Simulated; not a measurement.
Isolated molecules relaxed with PBE0-D4/def2-TZVP; ΔE leaves out vibrations. CCSD(T)/CBS is the MP2 limit (def2-TZVPP, def2-QZVPP) plus CCSD(T) − MP2 in def2-TZVPP, frozen cores. This one scheme is used for every species, atoms too. Functionals use def2-TZVPP. B3LYP here is the variant with VWN-RPA as its local correlation; programs differ in this. No spin–orbit coupling; open shells (•) take unrestricted orbitals. Spin–orbit coupling would lower the free atoms: a little for C, F, O, Si. One conformer a species, not always the lowest.

Reaction (atomization): `[CH2][SiH](O)F`• → C• + F• + 4 H• + O• + Si•

`[CH2][SiH](O)F`•:

```xyz
8

C    -0.517   -0.747   -0.895
Si   -0.068    0.166    0.627
O     0.862    1.474    0.323
F     0.702   -0.868    1.571
H    -0.431   -1.826   -0.979
H    -0.936   -0.253   -1.767
H    -1.224    0.685    1.385
H     1.611    1.370   -0.266
```

**Question.** What is ΔE at CCSD(T)/CBS? (Estimate.)

**Answer.** The program gave: +727.1 kcal/mol.

**Question.** What do these levels give: B3LYP-D4, BHLYP-D4, B2PLYP, PBE0, CCSD/def2-SVP, CCSD(T)/def2-TZVPP? (Estimate.)

**Answer.** The program gave: B3LYP-D4 721.9, BHLYP-D4 702.4, B2PLYP 717.3, PBE0 716.1, CCSD/def2-SVP 665.7, CCSD(T)/def2-TZVPP 706.4 kcal/mol.

Largest T1 diagnostic among the species: 0.012.

The D4 term adds +5.0 kcal/mol with B3LYP and +2.6 kcal/mol with PBE0; it sums over pairs of atoms, weighted by their polarisabilities, and B3LYP, whose exchange is more repulsive, gets the larger term. At CCSD(T), def2-SVP lies −56.5 kcal/mol from the extrapolated value and def2-TZVPP −20.7 kcal/mol: correlation converges slowly with the basis, and small sets miss more of it in the bonded molecule than in its fragments.

For atomizations the MP2-based limit and the directly extrapolated one differ by several kJ/mol either way, and by 10 to 25 for some Ge, Se and Sn compounds, so smaller differences from it don't rank the levels.

Wall-clock times of runs on species here (8 atoms): PBE0-D4/def2-TZVPP single point, 1.3 s; B3LYP-D4/def2-TZVPP single point, 1.4 s; CCSD(T)/def2-SVP single point, 2.3 s; MP2/def2-QZVPP single point, 7 s; PBE0-D4/def2-TZVP vibrational analysis, 34 s; CCSD(T)/def2-TZVPP single point, 51 s. They ran on 4 threads of Intel Xeon Platinum 8581C. The hosts were shared, and the program was a development build.
